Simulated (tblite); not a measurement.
A geometry optimisation, step by step.

Species: C2H10GeSSi3.
SMILES with atom numbers: `[CH:1]#[C:2][SiH2:3][Si@@:4]([SiH3:5])([SH:6])[GeH3:7]` (hydrogens: H8 on C1; H9, H10 on Si3; H11, H12, H13 on Si5; H14 on S6; H15, H16, H17 on Ge7)

Computed with GFN2-xTB (tblite), gas phase: L-BFGS steps from a force-field or distance-geometry start until the largest atomic force falls under 0.01 eV/Å. 10 of its 44 geometries are shown.

Step 0: E = -534.3890 eV, largest atomic force 1.930 eV/Å
```
atom  x, y, z in Å  |  force x, y, z in eV/Å
C1      2.839    1.760   -0.630    0.147   0.408  -0.081
C2      2.327    0.698   -0.396    0.343   0.504  -0.116
Si3     1.583   -0.918   -0.016    0.908  -1.024   0.115
Si4    -0.622   -0.623    0.239   -0.238  -0.129   1.043
Si5    -1.486    0.209   -1.622   -0.976   0.613  -1.548
S6     -1.551   -2.516    0.686    0.344  -0.845  -1.166
Ge7    -0.990    0.848    1.984   -0.153   0.050   0.535
H8      3.273    2.707   -0.838   -0.151  -0.337   0.067
H9      1.818   -1.843   -1.135    0.192   0.017  -0.005
H10     2.146   -1.463    1.222    0.295  -0.018  -0.007
H11    -1.252   -0.732   -2.736   -0.112   0.206   0.043
H12    -0.837    1.492   -1.924   -0.096  -0.114  -0.035
H13    -2.935    0.417   -1.440    0.128   0.039  -0.239
H14    -1.105   -3.072   -0.531   -0.535   0.427   1.282
H15    -0.307    2.204    1.661   -0.378  -0.531   0.351
H16    -0.394    0.260    3.303   -0.380   0.581  -0.441
H17    -2.514    1.064    2.164    0.662   0.153   0.203
```

Step 5: E = -534.7543 eV, largest atomic force 0.538 eV/Å
```
atom  x, y, z in Å  |  force x, y, z in eV/Å
C1      2.842    1.775   -0.632   -0.207  -0.484   0.110
C2      2.349    0.698   -0.396    0.327   0.394  -0.082
Si3     1.641   -0.963   -0.008   -0.033  -0.095   0.076
Si4    -0.634   -0.615    0.260    0.060  -0.123  -0.225
Si5    -1.536    0.237   -1.690   -0.045  -0.067   0.119
S6     -1.555   -2.568    0.665    0.072   0.098  -0.048
Ge7    -1.006    0.843    2.021   -0.008  -0.266  -0.268
H8      3.273    2.712   -0.840   -0.035   0.007  -0.005
H9      1.855   -1.858   -1.153    0.204  -0.003   0.043
H10     2.207   -1.478    1.241    0.288  -0.039  -0.060
H11    -1.267   -0.721   -2.761   -0.111   0.084  -0.155
H12    -0.845    1.498   -1.940   -0.078   0.043  -0.122
H13    -2.965    0.433   -1.478   -0.143   0.097  -0.254
H14    -1.129   -3.069   -0.487   -0.087  -0.068   0.099
H15    -0.352    2.144    1.707   -0.029   0.072   0.125
H16    -0.433    0.330    3.282   -0.001   0.141   0.377
H17    -2.453    1.093    2.202   -0.174   0.207   0.269
```

Step 10: E = -534.9125 eV, largest atomic force 0.383 eV/Å
```
atom  x, y, z in Å  |  force x, y, z in eV/Å
C1      2.844    1.760   -0.627    0.126   0.188  -0.042
C2      2.404    0.669   -0.386   -0.106  -0.291   0.094
Si3     1.701   -1.001    0.015    0.058   0.071  -0.035
Si4    -0.614   -0.650    0.191    0.102   0.126   0.040
Si5    -1.592    0.249   -1.724    0.007   0.005  -0.051
S6     -1.553   -2.566    0.675   -0.031   0.067   0.103
Ge7    -1.035    0.770    2.016   -0.039   0.250   0.288
H8      3.255    2.709   -0.841   -0.075  -0.093   0.018
H9      1.963   -1.873   -1.148    0.100   0.018   0.126
H10     2.362   -1.506    1.232    0.026   0.017  -0.151
H11    -1.325   -0.677   -2.834   -0.105   0.076  -0.023
H12    -0.889    1.508   -1.995   -0.106  -0.054  -0.011
H13    -3.036    0.479   -1.603    0.076   0.008  -0.097
H14    -1.166   -3.114   -0.458   -0.015  -0.166  -0.105
H15    -0.400    2.112    1.783    0.051  -0.018  -0.126
H16    -0.478    0.441    3.372   -0.025  -0.112  -0.012
H17    -2.446    1.182    2.324   -0.044  -0.093  -0.017
```

Step 14: E = -534.9415 eV, largest atomic force 0.223 eV/Å
```
atom  x, y, z in Å  |  force x, y, z in eV/Å
C1      2.849    1.748   -0.624   -0.048  -0.137   0.036
C2      2.414    0.654   -0.377    0.078   0.201  -0.036
Si3     1.713   -1.002    0.015   -0.070  -0.077   0.022
Si4    -0.596   -0.630    0.194   -0.118   0.102   0.159
Si5    -1.599    0.247   -1.732    0.026  -0.028   0.049
S6     -1.549   -2.554    0.677    0.055   0.018  -0.083
Ge7    -1.044    0.791    2.052    0.024  -0.069  -0.116
H8      3.240    2.699   -0.840    0.032   0.091  -0.023
H9      2.006   -1.876   -1.125    0.068  -0.083  -0.060
H10     2.399   -1.510    1.204    0.064  -0.043   0.069
H11    -1.357   -0.656   -2.857   -0.030  -0.042  -0.080
H12    -0.916    1.505   -2.010    0.011   0.093  -0.031
H13    -3.038    0.490   -1.647   -0.046   0.001  -0.007
H14    -1.184   -3.148   -0.454   -0.052   0.018   0.097
H15    -0.394    2.113    1.771    0.027   0.046  -0.021
H16    -0.488    0.436    3.397    0.001  -0.052   0.029
H17    -2.463    1.181    2.346   -0.024  -0.039  -0.006
```

Step 19: E = -534.9479 eV, largest atomic force 0.072 eV/Å
```
atom  x, y, z in Å  |  force x, y, z in eV/Å
C1      2.852    1.749   -0.623    0.001   0.015   0.000
C2      2.417    0.656   -0.374   -0.007  -0.007   0.005
Si3     1.713   -1.007    0.017    0.017   0.014  -0.001
Si4    -0.603   -0.618    0.207    0.040   0.017  -0.058
Si5    -1.598    0.247   -1.734    0.003   0.008  -0.004
S6     -1.545   -2.546    0.676   -0.034  -0.010   0.054
Ge7    -1.044    0.793    2.055    0.009   0.025   0.003
H8      3.239    2.703   -0.842    0.000  -0.010   0.003
H9      2.023   -1.886   -1.124    0.013  -0.009   0.020
H10     2.413   -1.515    1.204    0.001  -0.006  -0.001
H11    -1.370   -0.655   -2.868   -0.014  -0.001   0.000
H12    -0.923    1.514   -2.017   -0.009   0.021  -0.014
H13    -3.040    0.491   -1.656   -0.005  -0.006   0.007
H14    -1.192   -3.154   -0.446   -0.006   0.018   0.008
H15    -0.390    2.117    1.766   -0.015  -0.021   0.015
H16    -0.491    0.427    3.401   -0.006  -0.020  -0.023
H17    -2.468    1.173    2.348    0.012  -0.027  -0.015
```

Step 24: E = -534.9513 eV, largest atomic force 0.080 eV/Å
```
atom  x, y, z in Å  |  force x, y, z in eV/Å
C1      2.852    1.753   -0.621    0.000  -0.018   0.000
C2      2.418    0.660   -0.371    0.012  -0.017   0.000
Si3     1.726   -1.010    0.019   -0.010  -0.007   0.001
Si4    -0.595   -0.614    0.190    0.024   0.004   0.045
Si5    -1.599    0.258   -1.745   -0.013  -0.014   0.006
S6     -1.552   -2.530    0.701    0.030   0.067  -0.032
Ge7    -1.038    0.792    2.047   -0.002  -0.046  -0.029
H8      3.241    2.706   -0.843   -0.011  -0.006   0.008
H9      2.046   -1.901   -1.109    0.006   0.020   0.006
H10     2.425   -1.524    1.206   -0.017   0.029  -0.003
H11    -1.389   -0.654   -2.875    0.016   0.016  -0.014
H12    -0.937    1.533   -2.033   -0.017  -0.028  -0.011
H13    -3.042    0.487   -1.657   -0.007   0.013   0.019
H14    -1.208   -3.141   -0.423   -0.024  -0.017   0.020
H15    -0.392    2.121    1.773   -0.010   0.007   0.033
H16    -0.496    0.403    3.392    0.005   0.002  -0.032
H17    -2.468    1.149    2.338    0.017  -0.004  -0.018
```

Step 29: E = -534.9544 eV, largest atomic force 0.076 eV/Å
```
atom  x, y, z in Å  |  force x, y, z in eV/Å
C1      2.853    1.752   -0.619    0.003  -0.014   0.001
C2      2.422    0.658   -0.368    0.026   0.008  -0.010
Si3     1.734   -1.012    0.021    0.019  -0.010  -0.001
Si4    -0.577   -0.605    0.180   -0.017   0.036  -0.065
Si5    -1.602    0.261   -1.750   -0.008  -0.014   0.005
S6     -1.553   -2.494    0.715   -0.021  -0.040   0.000
Ge7    -1.031    0.784    2.031    0.005   0.041   0.014
H8      3.239    2.706   -0.840   -0.004   0.012   0.002
H9      2.067   -1.908   -1.097    0.004  -0.006  -0.037
H10     2.426   -1.520    1.211    0.002   0.012   0.047
H11    -1.398   -0.647   -2.884    0.011   0.006  -0.006
H12    -0.955    1.539   -2.051    0.001  -0.011  -0.006
H13    -3.045    0.486   -1.645   -0.002   0.000   0.021
H14    -1.229   -3.135   -0.397   -0.015  -0.015   0.005
H15    -0.398    2.124    1.792    0.000   0.012   0.016
H16    -0.495    0.379    3.370    0.022  -0.017   0.024
H17    -2.463    1.122    2.319   -0.027   0.000  -0.009
```

Step 33: E = -534.9562 eV, largest atomic force 0.056 eV/Å
```
atom  x, y, z in Å  |  force x, y, z in eV/Å
C1      2.855    1.751   -0.618    0.007   0.002   0.000
C2      2.432    0.654   -0.369    0.019  -0.010  -0.005
Si3     1.744   -1.017    0.021    0.007   0.001  -0.005
Si4    -0.570   -0.596    0.163    0.024  -0.024   0.045
Si5    -1.607    0.261   -1.755   -0.007   0.014  -0.026
S6     -1.556   -2.476    0.724   -0.008  -0.013  -0.005
Ge7    -1.027    0.786    2.026    0.001  -0.016  -0.006
H8      3.236    2.708   -0.837   -0.004   0.000   0.002
H9      2.082   -1.913   -1.097    0.001   0.009   0.010
H10     2.427   -1.513    1.225   -0.023   0.015  -0.009
H11    -1.402   -0.641   -2.892   -0.006  -0.016  -0.019
H12    -0.967    1.539   -2.064    0.013   0.018  -0.004
H13    -3.049    0.487   -1.633   -0.020  -0.009   0.009
H14    -1.247   -3.137   -0.380   -0.008  -0.013  -0.007
H15    -0.402    2.131    1.810    0.010   0.041   0.011
H16    -0.490    0.361    3.361   -0.002  -0.002   0.002
H17    -2.465    1.106    2.306   -0.003   0.002   0.007
```

Step 38: E = -534.9569 eV, largest atomic force 0.027 eV/Å
```
atom  x, y, z in Å  |  force x, y, z in eV/Å
C1      2.858    1.751   -0.618    0.001  -0.008   0.001
C2      2.440    0.651   -0.371    0.010   0.009  -0.006
Si3     1.748   -1.017    0.020   -0.009   0.005  -0.001
Si4    -0.566   -0.597    0.162   -0.014   0.014  -0.018
Si5    -1.610    0.263   -1.760    0.011  -0.011   0.018
S6     -1.559   -2.474    0.725    0.000  -0.014  -0.011
Ge7    -1.024    0.788    2.025    0.006   0.002  -0.010
H8      3.234    2.709   -0.836    0.005   0.007   0.000
H9      2.088   -1.913   -1.097    0.006  -0.003   0.007
H10     2.423   -1.507    1.230   -0.007   0.001  -0.001
H11    -1.405   -0.641   -2.898   -0.015   0.006   0.005
H12    -0.969    1.541   -2.070   -0.005  -0.005   0.000
H13    -3.053    0.484   -1.627    0.019  -0.011  -0.004
H14    -1.256   -3.142   -0.377   -0.007   0.002   0.002
H15    -0.403    2.140    1.820   -0.004   0.000   0.010
H16    -0.490    0.355    3.358   -0.006   0.004   0.001
H17    -2.465    1.101    2.303    0.010   0.000   0.006
```

Step 43: E = -534.9572 eV, largest atomic force 0.009 eV/Å
```
atom  x, y, z in Å  |  force x, y, z in eV/Å
C1      2.861    1.751   -0.618    0.004   0.006  -0.003
C2      2.447    0.649   -0.373   -0.007   0.002   0.000
Si3     1.748   -1.016    0.019    0.003   0.002  -0.001
Si4    -0.566   -0.596    0.159    0.004  -0.001   0.001
Si5    -1.608    0.262   -1.760   -0.004  -0.001  -0.005
S6     -1.561   -2.473    0.725    0.003   0.005   0.000
Ge7    -1.021    0.789    2.022   -0.002   0.000   0.005
H8      3.234    2.711   -0.835    0.007  -0.001   0.001
H9      2.093   -1.914   -1.094    0.003  -0.005   0.002
H10     2.418   -1.504    1.232   -0.004   0.000   0.004
H11    -1.411   -0.640   -2.900   -0.003  -0.003  -0.003
H12    -0.971    1.541   -2.073    0.000  -0.004   0.001
H13    -3.050    0.479   -1.624   -0.004  -0.001   0.002
H14    -1.262   -3.144   -0.377   -0.001   0.002  -0.009
H15    -0.405    2.145    1.829    0.001  -0.003   0.001
H16    -0.491    0.352    3.355    0.003   0.000   0.001
H17    -2.462    1.097    2.302   -0.001   0.002   0.001
```

Problem. Summarise the path.

Solution. The energy falls by 0.5683 eV from step 0 to step 43; nine tenths of that is first reached at step 10. It falls at every step. The largest force goes from 1.930 to 0.009 eV/Å. Among the bonds Si4–Si5 changes most, from 2.214 to 2.346 Å; the atoms move by 0.182 Å rms after alignment.

Problem. Follow the three bonds and two angles with the largest change from start to end.

Solution. 
```
step  E above end (eV)  largest force (eV/Å)  Si4–Si5 (Å)  Si3–Si4 (Å)  S6–H14 (Å)  Si4–Si3–H10 (°)  Si4–Ge7–H16 (°)
   0            0.5683                 1.930        2.214        2.239       1.410            109.3            109.7
   2            0.3118                 1.225        2.297        2.291       1.303            108.4            109.7
   4            0.2480                 0.561        2.309        2.308       1.309            108.7            110.5
   6            0.1706                 0.836        2.312        2.326       1.337            110.5            113.1
   7            0.1272                 0.800        2.313        2.336       1.343            112.2            115.6
   9            0.0612                 0.398        2.325        2.349       1.325            115.0            119.9
  11            0.0358                 0.279        2.335        2.346       1.317            115.8            119.9
  13            0.0215                 0.297        2.340        2.344       1.325            116.5            119.4
  15            0.0123                 0.139        2.343        2.350       1.328            117.4            119.2
  17            0.0100                 0.059        2.345        2.354       1.324            117.4            119.2
  19            0.0093                 0.072        2.347        2.357       1.324            117.4            119.1
  21            0.0081                 0.117        2.348        2.361       1.326            117.6            118.9
  22            0.0073                 0.108        2.349        2.362       1.326            117.7            118.8
  24            0.0059                 0.080        2.348        2.361       1.324            117.9            118.7
  26            0.0047                 0.100        2.348        2.355       1.322            117.9            118.6
  28            0.0033                 0.074        2.350        2.351       1.323            117.9            118.4
  30            0.0024                 0.073        2.349        2.353       1.325            118.0            118.1
  32            0.0014                 0.058        2.343        2.356       1.324            118.0            117.9
  34            0.0008                 0.056        2.343        2.357       1.323            117.8            117.8
  36            0.0005                 0.031        2.348        2.356       1.323            117.6            117.6
  37            0.0004                 0.024        2.349        2.356       1.324            117.5            117.6
  39            0.0002                 0.030        2.350        2.356       1.324            117.4            117.5
  41            0.0000                 0.026        2.347        2.356       1.324            117.3            117.4
  43            0.0000                 0.009        2.346        2.356       1.324            117.2            117.5
```

What follows is the cost of the whole relaxation. Hardware: one thread of an Arm Neoverse V1, on a shared host. Cost: 0.55 s.
